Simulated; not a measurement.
Reactions of ClF2H3Si2, SMILES `F[Si](F)([SiH3])Cl`.

Computed with an electronic-structure code on PBE0-D4/def2-TZVP structures; ΔE is electronic, products minus reactants. CCSD(T)/CBS adds triple-zeta CCSD(T) − MP2 to the extrapolated MP2 energy (def2 sets, frozen cores). This one scheme is used for every species. Functionals use def2-TZVPP. For Ge outer-core shells are correlated without core-valence functions, which leaves a few kJ/mol of doubt a bond. Scalar relativity is left out up to krypton. Each species was taken in one conformer, which may not be the lowest.

```
                                                                                 reaction  r2SCAN-D4 (kcal/mol)  PBE-D4 (kcal/mol)  CCSD(T)/CBS(def2) (kcal/mol)
                       `F[Si](F)([SiH3])Cl` + `COB(O)S` → `COB(S)O[SiH3]` + `F[SiH](F)Cl`                 -20.0              -15.2                         -22.2
                            `F[Si](F)([SiH3])Cl` + SiH₄ → `F[Si]([SiH3])([SiH3])Cl` + H–F                  37.4               31.7                          36.6
`F[Si](F)([SiH3])Cl` + `F[Si](F)(Cl)[GeH3]` → `F[Si]([SiH3])(Cl)Cl` + `F[Si](F)(F)[GeH3]`                  -0.6               -0.7                          -1.0
                  `F[Si](F)([SiH3])Cl` + `C[O][ZnH]` → `[SiH3][O][ZnH]` + `C[Si](F)(F)Cl`                 -56.6              -49.8                         -58.7
                                   `F[Si](F)([SiH3])Cl` + CH₃SH → `CS[Si](F)(F)Cl` + SiH₄                 -16.2              -13.7                         -16.0
             `F[Si](F)([SiH3])Cl` + `[SH][GeH2][Cl]` → `F[Si](F)(Cl)[S][GeH2][Cl]` + SiH₄                 -15.9              -13.6                         -16.1
                                             `F[Si](F)([SiH3])Cl` → `F[Si]F` + `[SiH3]Cl`                  40.9               37.0                          35.6
        `F[Si](F)([SiH3])Cl` + `C[S][GeH2][Cl]` → `F[Si](F)(Cl)[S][GeH2][Cl]` + `C[SiH3]`                 -27.9              -24.7                         -27.6
                                   `F[Si](F)([SiH3])Cl` + NH₃ → `N[Si](F)(F)[SiH3]` + HCl                   8.9                9.2                           8.1
  `F[Si](F)([SiH3])Cl` + `[OH][Al]([SH])[SH]` → `[SiH3][O][Al]([SH])[SH]` + `F[SiH](F)Cl`                 -25.9              -20.5                         -27.8
```

Largest T1 diagnostic: 0.017, for `C[O][ZnH]`.

Wall-clock times of runs on species here (2 to 13 atoms): PBE-D4/def2-TZVPP single point (26 runs), 0.2 to 3.7 s each on 2 to 4 threads, plus one NVIDIA H100 GPU for 2 of the runs; r2SCAN-D4/def2-TZVPP single point (26 runs), 0.5 to 7 s each on 2 to 4 threads, plus one NVIDIA H100 GPU for 2 of the runs; PBE0-D4/def2-TZVP relaxation (26 runs), 0.65 to 97 s each on 2 to 4 threads, plus one NVIDIA H100 GPU for 3 of the runs; PBE0-D4/def2-TZVP vibrational analysis (23 runs), 1.2 s to 2.7 min each on 2 to 4 threads. They ran on various AMD EPYC, Arm Neoverse and Intel Xeon processors (where recorded). Some hosts and some GPUs were shared, and the program was a development build.
